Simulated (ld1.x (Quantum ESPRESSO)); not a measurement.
## Pseudopotential generation for Nb (Z = 41): TM, BP86, scalar-relativistic.

The input file (ld1.x (Quantum ESPRESSO) 7.5):

```
&input
   title='Nb', zed=41., rel=1, dft='BP', iswitch=3,
   config='[Kr] 4d4 5s0.75 5p0.25',
   nld=3, rlderiv=3.50, eminld=-5.0, emaxld=5.0, deld=0.02
 /
 &inputp
   pseudotype=2, tm=.true., lloc=-2, rcloc=2.05,
   nlcc=.true., new_core_ps=.true.,
   file_pseudopw='Nb.UPF', file_wfcaegen='ae.wfc', file_wfcncgen='nc.wfc', file_beta='beta', file_chi='chi'
 /
3
5S  1  0   0.75   0.00  3.20  3.20  0.0
4P  2  1   6.00   0.00  2.05  2.05  0.0
4D  3  2   4.00   0.00  2.30  2.30  0.0
 &test
   configts(1)='4p6 4d4 5s0.75 5p0.25'
 /
```

Command:

```bash
ld1.x < Nb.in > Nb.out
```

Resulting log (shortened: banner, matrices, multipoles, cross overlaps and the repeated all-electron block are left out):

```
Program LD1 v.7.5
     --------------------------- All-electron run ----------------------------

     Nb
     scalar relativistic calculation

     atomic number is 41.00
     dft =BP   lsd =0 sic =0 latt =0  beta=0.20 tr2=1.0E-14
     Exchange-correlation= BP
                           (   1   1   1   1   0   0   0)
     mesh =1227 r(mesh) = 100.62774 a.u. xmin = -7.00 dx = 0.01250
     1 Ry =  13.60569312 eV, c = 137.03599908

     n l     nl                  e(Ry)          e(Ha)          e(eV)
     1 0     1S 1( 2.00)     -1382.7521      -691.3761    -18813.3011
     2 0     2S 1( 2.00)      -193.4404       -96.7202     -2631.8908
     2 1     2P 1( 6.00)      -172.7294       -86.3647     -2350.1034
     3 0     3S 1( 2.00)       -32.3009       -16.1504      -439.4758
     3 1     3P 1( 6.00)       -25.5318       -12.7659      -347.3777
     4 0     4S 1( 2.00)        -4.3264        -2.1632       -58.8640
     4 1     4P 1( 6.00)        -2.5702        -1.2851       -34.9688
     3 2     3D 1(10.00)       -14.4667        -7.2334      -196.8301
     4 2     4D 1( 4.00)        -0.2556        -0.1278        -3.4773
     5 0     5S 1( 0.75)        -0.3220        -0.1610        -4.3807
     5 1     5P 1( 0.25)        -0.1038        -0.0519        -1.4119

     final scf error:  6.2E-15 reached in  38 iterations

     Etot =   -7640.877206 Ry,   -3820.438603 Ha, -103959.430459 eV

     Ekin =    7867.235958 Ry,    3933.617979 Ha,  107039.198173 eV
     Encl =  -18405.348282 Ry,   -9202.674141 Ha, -250417.520541 eV
     Eh   =    3136.265079 Ry,    1568.132540 Ha,   42671.060221 eV
     Exc  =    -239.029962 Ry,    -119.514981 Ha,   -3252.168311 eV

     normalization and overlap integrals

     s(1S/1S) =  1.000000  <r> =   0.0361  <r2> =    0.0018  r(max) =   0.0235
     s(2S/2S) =  1.000000  <r> =   0.1580  <r2> =    0.0294  r(max) =   0.1335
     s(2P/2P) =  1.000000  <r> =   0.1377  <r2> =    0.0232  r(max) =   0.1066
     s(3S/3S) =  1.000000  <r> =   0.4432  <r2> =    0.2251  r(max) =   0.3961
     s(3P/3P) =  1.000000  <r> =   0.4458  <r2> =    0.2315  r(max) =   0.3912
     s(4S/4S) =  1.000000  <r> =   1.1585  <r2> =    1.5231  r(max) =   1.0371
     s(4P/4P) =  1.000000  <r> =   1.3029  <r2> =    1.9515  r(max) =   1.1179
     s(3D/3D) =  1.000000  <r> =   0.4330  <r2> =    0.2262  r(max) =   0.3325
     s(4D/4D) =  1.000000  <r> =   2.2011  <r2> =    6.1653  r(max) =   1.4902
     s(5S/5S) =  1.000000  <r> =   3.6872  <r2> =   15.6102  r(max) =   3.0769
     s(5P/5P) =  1.000000  <r> =   5.2566  <r2> =   32.3722  r(max) =   4.2056

     ------------------------ End of All-electron run ------------------------

     --------------------- Generating NC pseudopotential ---------------------

      Generating local potential from pseudized AE potential:
      Matching radius rcloc =   2.0500
      Enforcing V''(0)=0 (lloc=-2)

      Local pseudo, rcloc= 2.037 Estimated cut-off energy=     7.77 Ry

      Computing core charge for nlcc:

       r > 0.81 : true rho core
      Core charge pseudized with two Bessel functions
      Integrated core pseudo-charge :  13.75

      Wfc   5S  rcut= 3.194  Using Troullier-Martins method

      Wfc   4P  rcut= 2.037  Using Troullier-Martins method

      Wfc   4D  rcut= 2.308  Using Troullier-Martins method

     ------------------- End of pseudopotential generation -------------------

     Computing logarithmic derivative in   3.50853
     Computing logarithmic derivative in   3.50853
     Computing the partial wave expansion
     R is outside the sphere for l=    0 j= 0.00
     R is outside the sphere for l=    1 j= 0.00
     R is outside the sphere for l=    2 j= 0.00

     ---------------------- Testing the pseudopotential ----------------------

     Nb
     scalar relativistic calculation

     atomic number is 41.00   valence charge is 11.00
     dft =BP   lsd =0 sic =0 latt =0  beta=0.20 tr2=1.0E-14
     mesh =1227 r(mesh) = 100.62774 xmin = -7.00 dx = 0.01250

     n l     nl             e AE (Ry)        e PS (Ry)    De AE-PS (Ry)
     2 1     4P   1( 6.00)       -2.57016       -2.57016        0.00000
     3 2     4D   1( 4.00)       -0.25557       -0.25557        0.00000
     1 0     5S   1( 0.75)       -0.32198       -0.32198        0.00000
     3 1     5P   1( 0.25)       -0.10377       -0.10226       -0.00151

     eps = 1.6E-15  iter = 15

     Etot =   -7640.877206 Ry,   -3820.438603 Ha, -103959.430459 eV
     Etotps =  -115.438983 Ry,     -57.719491 Ha,   -1570.627374 eV

     Ekin =      32.149541 Ry,      16.074770 Ha,     437.416783 eV
     Encl =    -141.802048 Ry,     -70.901024 Ha,   -1929.315147 eV
     Ehrt =      61.986319 Ry,      30.993160 Ha,     843.366835 eV
     Ecxc =     -52.026914 Ry,     -26.013457 Ha,    -707.862230 eV
     (Ecc =     -38.840772 Ry,     -19.420386 Ha,    -528.455628 eV)
     Epseu=     -15.745880 Ry,      -7.872940 Ha,    -214.233615 eV

     ---------------------- End of pseudopotential test ----------------------
```

Note: ghost state, extra bound levels that the all-electron valence spectrum of the same l lacks: s at -1.34 eV. A true bound ghost makes a file unfit for plane-wave use. ld1.x takes every shell without a wave as core, so the model core holds the 5p electrons as well and exchange and correlation see them twice. This cancels in the reference configuration, but the file is broken for other ones, and its errors say nothing about a proper core correction.

Generation and configuration tests took about 2.2 s on one core of a shared server CPU.

Transferability test of the new file with ld1.x, input:

```
&input
   title='Nb', zed=41., rel=1, dft='BP', iswitch=2,
   config='[Kr] 4d4 5s0.75 5p0.25'
 /
 &test
   file_pseudo='Nb.UPF', nconf=8,
   configts(1)='4p6 4d4 5s0.75 5p0.25',
   configts(2)='4p6 4d4 5s1 5p0',
   configts(3)='4p6 4d4 5s0 5p0',
   configts(4)='4p6 4d3 5s0 5p0',
   configts(5)='4p6 4d3 5s2 5p0',
   configts(6)='4p6 4d3 5s1 5p1',
   configts(7)='4p6 4d4.5 5s0.5 5p0',
   configts(8)='4p6 4d2 5s0 5p0'
 /
```

```bash
ld1.x < Nb.test.in > Nb.test.out
```

Pseudopotential blocks of its output, shortened (energy terms left out; the distinct warnings before each block abridged to one line each):

```
     ---------------------- Testing the pseudopotential ----------------------

     n l     nl             e AE (Ry)        e PS (Ry)    De AE-PS (Ry)
     2 1     4P   1( 6.00)       -2.57016       -2.57016        0.00000
     3 2     4D   1( 4.00)       -0.25557       -0.25557        0.00000
     1 0     5S   1( 0.75)       -0.32198       -0.32198        0.00000
     3 1     5P   1( 0.25)       -0.10377       -0.10226       -0.00151

     eps = 3.4E-15  iter = 15

     Etot =   -7640.877206 Ry,   -3820.438603 Ha, -103959.430459 eV
     Etotps =  -115.438983 Ry,     -57.719491 Ha,   -1570.627370 eV

     ---------------------- End of pseudopotential test ----------------------

          ---------------------- Testing the pseudopotential ----------------------

     n l     nl             e AE (Ry)        e PS (Ry)    De AE-PS (Ry)
     2 1     4P   1( 6.00)       -2.54614       -2.54808        0.00195
     3 2     4D   1( 4.00)       -0.23376       -0.23451        0.00074
     1 0     5S   1( 1.00)       -0.30587       -0.30617        0.00030
     3 1     5P   1( 0.00)       -0.08907       -0.08912        0.00005

     eps = 3.3E-15  iter = 10

     Etot =   -7640.931563 Ry,   -3820.465781 Ha, -103960.170019 eV
     Etotps =  -115.493565 Ry,     -57.746783 Ha,   -1571.370007 eV
     dEtot_ae =      -0.054357 Ry
     dEtot_ps =      -0.054583 Ry,   Delta E=       0.000226 Ry

     ---------------------- End of pseudopotential test ----------------------

          ---------------------- Testing the pseudopotential ----------------------

     n l     nl             e AE (Ry)        e PS (Ry)    De AE-PS (Ry)
     2 1     4P   1( 6.00)       -3.02016       -3.02183        0.00167
     3 2     4D   1( 4.00)       -0.69463       -0.69900        0.00437
     1 0     5S   1( 0.00)       -0.70424       -0.71465        0.01041  !
     3 1     5P   1( 0.00)       -0.42577       -0.43814        0.01237  !

     eps = 8.2E-16  iter = 10

     Etot =   -7640.429523 Ry,   -3820.214762 Ha, -103953.339418 eV
     Etotps =  -114.986982 Ry,     -57.493491 Ha,   -1564.477585 eV
     dEtot_ae =       0.447683 Ry
     dEtot_ps =       0.452001 Ry,   Delta E=      -0.004318 Ry

     ---------------------- End of pseudopotential test ----------------------

          Warning: n=1, l=0 expected 0 nodes, found 1
     ---------------------- Testing the pseudopotential ----------------------

     n l     nl             e AE (Ry)        e PS (Ry)    De AE-PS (Ry)
     2 1     4P   1( 6.00)       -3.81889       -3.82117        0.00228
     3 2     4D   1( 3.00)       -1.41108       -1.41544        0.00436
     1 0     5S   1( 0.00)       -1.24502       -1.37849        0.13347  !
     3 1     5P   1( 0.00)       -0.88954       -0.90655        0.01701  !

     eps = 5.9E-15  iter =  9

     Etot =   -7639.388638 Ry,   -3819.694319 Ha, -103939.177462 eV
     Etotps =  -113.941752 Ry,     -56.970876 Ha,   -1550.256518 eV
     dEtot_ae =       1.488568 Ry
     dEtot_ps =       1.497230 Ry,   Delta E=      -0.008662 Ry

     ---------------------- End of pseudopotential test ----------------------

          ---------------------- Testing the pseudopotential ----------------------

     n l     nl             e AE (Ry)        e PS (Ry)    De AE-PS (Ry)
     2 1     4P   1( 6.00)       -2.71295       -2.68777       -0.02519  !
     3 2     4D   1( 3.00)       -0.34942       -0.33241       -0.01702  !
     1 0     5S   1( 2.00)       -0.35548       -0.34910       -0.00638  !
     3 1     5P   1( 0.00)       -0.11424       -0.10992       -0.00432

     eps = 1.1E-16  iter = 13

     Etot =   -7640.972258 Ry,   -3820.486129 Ha, -103960.723705 eV
     Etotps =  -115.536609 Ry,     -57.768304 Ha,   -1571.955645 eV
     dEtot_ae =      -0.095052 Ry
     dEtot_ps =      -0.097626 Ry,   Delta E=       0.002575 Ry

     ---------------------- End of pseudopotential test ----------------------

          ---------------------- Testing the pseudopotential ----------------------

     n l     nl             e AE (Ry)        e PS (Ry)    De AE-PS (Ry)
     2 1     4P   1( 6.00)       -2.80829       -2.77761       -0.03068  !
     3 2     4D   1( 3.00)       -0.43451       -0.41619       -0.01832  !
     1 0     5S   1( 1.00)       -0.41348       -0.40944       -0.00404
     3 1     5P   1( 1.00)       -0.16194       -0.15492       -0.00702  !

     eps = 1.0E-16  iter = 14

     Etot =   -7640.726206 Ry,   -3820.363103 Ha, -103957.376000 eV
     Etotps =  -115.290168 Ry,     -57.645084 Ha,   -1568.602641 eV
     dEtot_ae =       0.151000 Ry
     dEtot_ps =       0.148815 Ry,   Delta E=       0.002185 Ry

     ---------------------- End of pseudopotential test ----------------------

          ---------------------- Testing the pseudopotential ----------------------

     n l     nl             e AE (Ry)        e PS (Ry)    De AE-PS (Ry)
     2 1     4P   1( 6.00)       -2.47847       -2.47880        0.00033
     3 2     4D   1( 4.50)       -0.18826       -0.18931        0.00105
     1 0     5S   1( 0.50)       -0.28553       -0.28756        0.00203
     3 1     5P   1( 0.00)       -0.07931       -0.08024        0.00094

     eps = 1.2E-15  iter = 10

     Etot =   -7640.889076 Ry,   -3820.444538 Ha, -103959.591955 eV
     Etotps =  -115.450894 Ry,     -57.725447 Ha,   -1570.789441 eV
     dEtot_ae =      -0.011870 Ry
     dEtot_ps =      -0.011912 Ry,   Delta E=       0.000042 Ry

     ---------------------- End of pseudopotential test ----------------------

          ---------------------- Testing the pseudopotential ----------------------

     n l     nl             e AE (Ry)        e PS (Ry)    De AE-PS (Ry)
     2 1     4P   1( 6.00)       -4.75531       -4.75967        0.00436
     3 2     4D   1( 2.00)       -2.25298       -2.25744        0.00445
     1 0     5S   1( 0.00)       -1.86446       -2.35480        0.49035  !
     3 1     5P   1( 0.00)       -1.43763       -1.45482        0.01719  !

     eps = 1.7E-15  iter =  7

     Etot =   -7637.565718 Ry,   -3818.782859 Ha, -103914.375364 eV
     Etotps =  -112.114407 Ry,     -56.057203 Ha,   -1525.394211 eV
     dEtot_ae =       3.311488 Ry
     dEtot_ps =       3.324576 Ry,   Delta E=      -0.013087 Ry

     ---------------------- End of pseudopotential test ----------------------
```
